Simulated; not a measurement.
Ac+, 88 electrons, occupied as [Rn] 7s2. All-electron calculation, scalar-relativistic Kohn-Sham, LDA (Slater exchange, Perdew-Wang correlation), spin-polarised, spherical densities, finite nucleus; Fermi nuclear charge, rms radius 5.6697 fm. Program: a radial shooting solver on a logarithmic mesh with Libxc functionals.

Unscreened Slater integrals over Kohn-Sham orbitals (hartree). They are taken over the spin-up orbitals.

integral,value
"F0(7s,7s)",0.23034
"F0(7s,6p)",0.27911
"G1(7s,6p)",0.029608
"F0(7s,6s)",0.28623
"G0(7s,6s)",0.012850
"F0(7s,5d)",0.29849
"G2(7s,5d)",0.011666
"F0(6p,6p)",0.46012
"F2(6p,6p)",0.25139
"F0(6p,6s)",0.50211
"G1(6p,6s)",0.31406
"F0(6p,5d)",0.56157
"F2(6p,5d)",0.18781
"G1(6p,5d)",0.058861
"G3(6p,5d)",0.055165
"F0(6s,6s)",0.56414
"F0(6s,5d)",0.66357
"G2(6s,5d)",0.12039
"F0(5d,5d)",0.93584
"F2(5d,5d)",0.49590
"F4(5d,5d)",0.33667

Timing: the run behind this needed 0.33 s on one thread (processor not recorded).
